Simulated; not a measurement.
`[CH3][GaH]/[N]=C\[SiH3]` + `C#CO` → `C#CO[SiH3]` + `C=[N][GaH][CH3]`  (ligand exchange at the Si–C bond)

Program: an electronic-structure code. Geometries: PBE0-D4/def2-TZVP. ΔE: electronic, gas phase. CBS: MP2 limit from def2 TZ/QZ plus the TZ coupled-cluster correction, frozen cores. This one scheme is used for every species. Functionals use def2-TZVPP. For Ga outer-core shells are correlated without core-valence functions, which leaves a few kJ/mol of doubt a bond. Scalar relativity is left out up to krypton. Each species was taken in one conformer, which may not be the lowest.

```csv
level,ΔE (kcal/mol),difference from CCSD(T)/CBS
PBE-D4,-19.5,4.2
r2SCAN-D4,-22.8,0.9
ωB97X-V,-23.8,-0.1
ωB97M-V,-23.5,0.2
B2PLYP,-24.9,-1.2
PBE,-20.2,3.5
r2SCAN,-23.1,0.6
PBE0,-21.8,1.9
HF/def2-TZVPP,-29.1,-5.4
SCS-MP2/def2-TZVPP,-25.8,-2.1
CCSD/def2-TZVPP,-24.7,-1.0
HF/def2-QZVPP,-29.4,-5.7
MP2/def2-QZVPP,-25.1,-1.4
SCS-MP2/def2-QZVPP,-25.9,-2.2
MP2/CBS(def2),-24.9,-1.2
CCSD/CBS(def2),-24.6,-0.9
CCSD(T)/CBS,-23.7,0
```

Largest T1 diagnostic among the species: 0.015.

In def2-TZVPP, CCSD(T) changes the Hartree–Fock value by +5.3 kcal/mol (the triples alone add +0.9 kcal/mol) and MP2 changes it by +4.1 kcal/mol. From PBE to PBE0 (25 % exact exchange), in def2-TZVPP and without D4, ΔE moves by −1.6 kcal/mol. The D4 term adds +1.1 kcal/mol with B3LYP and +0.6 kcal/mol with PBE0; it sums over pairs of atoms, weighted by their polarisabilities, and B3LYP, whose exchange is more repulsive, gets the larger term.

B3LYP here is the variant with VWN-RPA as its local correlation; programs differ in this.

CCSD(T)/CBS has its own doubt, a few kJ/mol and more with outer-core shells, so smaller differences from it don't rank the levels.

Wall times of runs on species here (5 to 13 atoms): PBE-D4/def2-TZVPP single point (4 runs), 0.5 to 3.2 s each on 2 to 4 threads, plus one NVIDIA H100 GPU for one of the runs; PBE0-D4/def2-TZVP vibrational analysis (2 runs), 10 to 81 s each on 2 to 4 threads. They ran on various AMD EPYC and Arm Neoverse processors. The hosts and some GPUs were shared, and the program was a development build.
